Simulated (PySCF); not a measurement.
Job file and geometry (Å, from PBE0-D3(BJ)/def2-SVP) of an NMR shielding run on In(NMe2Et)Cl3 (CC[N](C)(C)->[In]([Cl])([Cl])[Cl], C4H11Cl3InN), PySCF, GIAO wB97X-D/pcSseg-1 In:def2-TZVP NMR shielding, core potentials past Kr, else non-relativistic, gas phase; density fitting, a coarse starting grid and PySCF grid level 2 are the driver's defaults:

```
$ OMP_NUM_THREADS=1 python probes_run.py task.json out

{"job": {"kind": "nmr", "xc": "wB97X-D", "basis": {"default": "pcSseg-1", "In": "def2-TZVP"}, "pop": false}, "charge": 0, "multiplicity": 1}
In     0.285641     0.055229    -2.128854
N      0.399407    -0.140909     0.149465
C      1.375928    -1.208765     0.409320
C      0.888823     1.143487     0.665588
C     -0.910061    -0.536244     0.721210
C     -2.020283     0.480042     0.565231
H      1.537171    -1.327325     1.494539
H      2.327166    -0.966129    -0.083276
H      0.995455    -2.152807    -0.005290
H      0.215015     1.954027     0.359323
H      0.965009     1.119741     1.766737
H      1.881383     1.340731     0.237180
H     -1.190395    -1.473383     0.216627
H     -0.749830    -0.769448     1.791035
H     -2.959363     0.029604     0.916547
H     -2.165219     0.782666    -0.482319
H     -1.848046     1.389675     1.158196
Cl     2.600272     0.210670    -2.570024
Cl    -0.907942     2.041755    -2.528038
Cl    -0.857713    -1.958459    -2.553866
```

Q: What does the program print?

A: 
```
coarse grid: 80072 points
cycle   1  E = -1783.7316492140  dE = -3.130e+01  |g| = 2.014e+00  |ddm| = 4.561e+01
cycle   2  E = -1783.8714939650  dE = -1.398e-01  |g| = 2.181e+00  |ddm| = 7.417e+00
cycle   3  E = -1784.6266477976  dE = -7.552e-01  |g| = 1.333e-01  |ddm| = 2.338e+00
cycle   4  E = -1784.6318502967  dE = -5.202e-03  |g| = 7.850e-02  |ddm| = 3.103e-01
cycle   5  E = -1784.6330870962  dE = -1.237e-03  |g| = 1.577e-02  |ddm| = 7.896e-02
cycle   6  E = -1784.6331909794  dE = -1.039e-04  |g| = 1.123e-02  |ddm| = 3.887e-02
cycle   7  E = -1784.6332266209  dE = -3.564e-05  |g| = 1.761e-03  |ddm| = 1.715e-02
cycle   8  E = -1784.6332293941  dE = -2.773e-06  |g| = 8.015e-04  |ddm| = 7.750e-03
final grid: 164200 points
cycle   9  E = -1784.6351325630  dE = -1.415e-05  |g| = 2.390e-03  |ddm| = 2.681e-02
cycle  10  E = -1784.6351328929  dE = -3.299e-07  |g| = 1.959e-03  |ddm| = 4.403e-03
cycle  11  E = -1784.6351334857  dE = -5.928e-07  |g| = 1.815e-04  |ddm| = 2.715e-03
cycle  12  E = -1784.6351334941  dE = -8.427e-09  |g| = 8.303e-05  |ddm| = 2.552e-04
cycle  13  E = -1784.6351334961  dE = -1.944e-09  |g| = 2.859e-05  |ddm| = 1.311e-04
cycle  14  E = -1784.6351334964  dE = -2.892e-10  |g| = 8.476e-06  |ddm| = 5.890e-05
converged SCF energy = -1784.6351334964

GIAO shielding tensors (ppm)
atom      isotropic    diamagn.    paramagn.     s11        s22        s33       span
  0 In         nan         nan         nan        nan        nan        nan        nan
  1 N      205.691     322.117    -116.427    190.972    201.162    224.938     33.967
  2 C      136.553     250.508    -113.954    112.868    115.807    180.985     68.117
  3 C      142.717     251.325    -108.608    116.598    131.628    179.925     63.327
  4 C      129.262     250.763    -121.500     99.267    119.125    169.394     70.127
  5 C      170.440     249.592     -79.152    159.256    172.521    179.543     20.286
  6 H       29.609      31.311      -1.703     25.298     26.492     37.036     11.738
  7 H       28.105      31.683      -3.578     21.027     30.101     33.187     12.159
  8 H       28.719      31.767      -3.047     23.420     28.154     34.584     11.164
  9 H       28.273      32.872      -4.599     23.746     27.783     33.290      9.544
 10 H       29.778      31.917      -2.139     25.575     26.041     37.717     12.142
 11 H       28.644      32.086      -3.442     22.808     28.945     34.179     11.371
 12 H       28.030      33.874      -5.844     23.327     28.924     31.840      8.513
 13 H       29.490      33.117      -3.627     23.849     28.697     35.924     12.075
 14 H       30.244      28.685       1.559     25.556     26.285     38.890     13.334
 15 H       29.199      31.439      -2.240     21.777     29.934     35.885     14.109
 16 H       30.184      31.159      -0.975     26.025     28.109     36.419     10.394
 17 Cl     998.724    1149.283    -150.560    946.338    965.276   1084.557    138.219
 18 Cl     960.419    1149.424    -189.005    867.439    964.110   1049.707    182.268
 19 Cl    1012.298    1149.665    -137.367    971.800    973.448   1091.646    119.845
```

Q: Turn these shieldings into chemical shifts. Chemical shifts δ = σref − σ; ¹⁵N (263.98 ppm) against NH3; ¹³C (184.54 ppm), ¹H (31.38 ppm) against TMS; ³⁵Cl (939.37 ppm) against HCl, all at this level.

A: Averaging equivalent atoms: N 1: 58.3; C 4: 55.3; C 2/3: 44.9; C 5: 14.1; H 12/13: 2.62; H 6/7/8/9/10/11: 2.53; H 14/15/16: 1.50; Cl 17/18/19: -51 ppm. No reference was computed at this level for In. Experimental scales use liquid or dissolved standards, which lie at an offset from isolated NH3 (liquid NH3: subtract about 20 ppm).

In is described by an effective core potential, so it has no shielding of its own here; spin–orbit effects on the atoms bonded to it, which can be large, are absent, and the values of these neighbours are rough. The averaged H atoms aren't alike in the static structure (σ from 28 to 30 ppm); the average presumes fast exchange among these sites.

Size and cost of the density-fitted run: 262 basis functions, 4.5 min wall time (4 min CPU) on 1 thread of an Intel Xeon, shared host; peak memory 1.6 GiB.
